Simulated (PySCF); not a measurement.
**GePH5**

GePH5 is a small molecule, neutral, singlet. The structure, one conformer, was relaxed in the gas phase by PBE0-D3(BJ)/def2-SVP. No frequency run checks that it is a minimum.

SMILES: [PH2][GeH3]

```xyz
7

Ge   -0.862   -0.032    0.008
P     1.362    0.283    0.614
H    -1.520   -0.948    1.056
H    -1.023   -0.664   -1.388
H    -1.566    1.336    0.028
H     1.754   -1.029    0.205
H     1.716    0.867   -0.642
```
Atom numbers follow the order of the file, from 1.

Shieldings: GIAO PBE0/pcSseg-2. Shifts are against computed references at the same level: H TMS (σ 31.24 ppm). Core levels by delta-SCF with SCAN, pcX-2 on the ionised atom and pcseg-1 elsewhere, spin-free X2C (2p3/2 is the spin-free 2p value less a third of a first-order spin-orbit splitting); from the vacuum level, for chosen atoms.

Problem. Give the shieldings and core levels atom by atom.

Solution. 
```json
{"atoms": "Ge1", "bonded to": "1 P + 3 H", "σ (ppm)": "1585.1", "δ (ppm)": "-", "core level (eV)": "-"}
{"atoms": "P2", "bonded to": "1 Ge + 2 H", "σ (ppm)": "594.0", "δ (ppm)": "-", "core level (eV)": "2p3/2 136.45"}
{"atoms": "H3 H4 H5", "bonded to": "1 Ge", "σ (ppm)": "27.14", "δ (ppm)": "4.11", "core level (eV)": "-"}
{"atoms": "H6 H7", "bonded to": "1 P", "σ (ppm)": "29.48", "δ (ppm)": "1.76", "core level (eV)": "-"}
```

Values are those of this one static structure, with the three H of a rotating XH3 group averaged; atoms that internal rotation interchanges would show their mean in an NMR spectrum.

Problem. By CAM-B3LYP/def2-SVPD (TDDFT singlets, Tamm-Dancoff triplets, ionisation by delta-SCF), where does absorption start, and what does vertical ionisation take?

Solution. The lowest singlet lies at 6.52 eV (f 0.051), the strongest of the first 6 at 6.70 eV (f 0.243), the lowest triplet at 5.39 eV; vertical ionisation takes 9.75 eV.

Shieldings and excitations lack spin-orbit coupling, which matters at and next to atoms heavier than Zn.

The 3 runs behind this took 44 s in all, one thread each of Arm Neoverse N1 on a shared host, launched as `OMP_NUM_THREADS=1 python cluster_run.py task.json out`.
